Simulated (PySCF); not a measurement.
The numbers below are computed, except where a source is named.
## CH9GeOSi2

The system: CH9GeOSi2, a small molecule (built as: C site whose three back bonds go to SiH3, SiH3, GeH3; end group O); neutral, doublet. The structure, one conformer, was relaxed in the gas phase by PBE0-D3(BJ)/def2-SVP. No frequency run checks that it is a minimum.

SMILES: [O][C]([SiH3])([SiH3])[GeH3]

```xyz
14

C    -0.334    0.464    0.174
Si    1.401    0.431    1.028
Si   -1.112   -1.217    0.724
Ge   -0.156    0.591   -1.830
O    -1.029    1.445    0.734
H     2.187   -0.698    0.443
H     2.079    1.724    0.731
H     1.240    0.262    2.500
H    -1.152   -1.299    2.212
H    -0.290   -2.328    0.152
H    -2.495   -1.281    0.171
H    -0.955    1.825   -2.271
H     1.324    0.743   -2.241
H    -0.714   -0.677   -2.511
```
(Å; atoms numbered from 1)

EPR values by unrestricted B3LYP, IGLO-III on C O Si, def2-TZVP-core on Ge, pcH-1 on H (-core: s and p functions uncontracted, three tight s functions added).

Predict g and the largest hyperfine couplings. Where does the spin sit?

g = 2.0022, 2.0074, 2.0428. The spin sits on O5 (71 %, bonded to 1 C) by Mulliken populations.
```tsv
atom	isotope	isotropic (MHz)	dipolar, principal values (MHz)
O5	17O	-47.2	-209.8, 103.4, 106.4
Si2	29Si	-122.0	-32.2, 15.7, 16.5
Si3	29Si	-109.3	-29.6, 14.5, 15.1
C1	13C	-23.1	-15.7, -7.7, 23.5
H6	1H	26.1	-2.8, -1.1, 3.8
H10	1H	21.4	-2.7, -1.1, 3.8
```

How do the isotropic couplings move with BHandHLYP?

O5 -47.2 to -77.8 MHz, Si2 -122.0 to -118.5 MHz, Si3 -109.3 to -106.1 MHz, C1 -23.1 to -31.8 MHz.

Hyperfine couplings lack scalar relativity, which matters from Cu on.

Cost: of two timed runs behind this (inputs of 14 atoms), the shorter took 2.9 min of wall time and the longer 3.2 min, on one thread of Arm Neoverse V2. The hosts were shared with other jobs, which can slow a run.
